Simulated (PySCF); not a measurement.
Isomers of C7H13BO2, from PBE0-D3(BJ)/def2-SVP geometry optimisation, gas phase (PySCF). One conformer each, no zero-point energy, no frequencies.

Question: Which is lower in electronic energy at this level?
A. `[CH3:1][CH2:2][C@:3]12[CH2:4][C@:5]([B:6]([OH:7])[OH:8])([CH2:9]1)[CH2:10]2` with C1–C2–C3–C4 -179°, C4–C5–B6–O7 -164°, C5–B6–O7–H -179°, C5–B6–O8–H -2°: A = 3296, B = 712.2, C = 653.2 MHz, dipole 1.23 D
B. `[CH2:1]=[CH:2][C@@H:3]1[CH2:4][CH2:5][C@@H:6]([B:7]([OH:8])[OH:9])[CH2:10]1` with C1–C2–C3–C4 -124°, C5–C6–B7–O8 -24°, C6–B7–O8–H -179°, C6–B7–O9–H -1°, C2–C3–C4–C5 -81°, C3–C4–C5–C6 -24°, C4–C5–C6–B7 -128°, C5–C6–C10–C3 25°: A = 2852, B = 701.9, C = 623.3 MHz, dipole 1.19 D

Answer: B. That is `C=C[C@@H]1CC[C@@H](B(O)O)C1`, 26.3 kcal/mol below the other.

| SMILES | mapped SMILES | E (Eh) | relative (kcal/mol) | relative (kJ/mol) | dipole (D) |
| --- | --- | --- | --- | --- | --- |
| C=C[C@@H]1CC[C@@H](B(O)O)C1 | [CH2:1]=[CH:2][C@@H:3]1[CH2:4][CH2:5][C@@H:6]([B:7]([OH:8])[OH:9])[CH2:10]1 | -449.13554 | 0.0 | 0.0 | 1.19 |
| CC[C@]12C[C@](B(O)O)(C1)C2 | [CH3:1][CH2:2][C@:3]12[CH2:4][C@:5]([B:6]([OH:7])[OH:8])([CH2:9]1)[CH2:10]2 | -449.09364 | 26.3 | 110.0 | 1.23 |

As drawn, the lower has a C=C bond outside aromatic rings, which the higher lacks; the higher has a four-membered ring and a quaternary carbon, which the lower lacks.

Of two timed runs behind this (PBE0-D3(BJ)/def2-SVP geometry optimisation; inputs of 23 atoms), the shorter needed 3.2 min of wall time and the longer 5.7 min, on one thread of Arm Neoverse V2 (where recorded). Some hosts were shared with other jobs, which can slow a run.
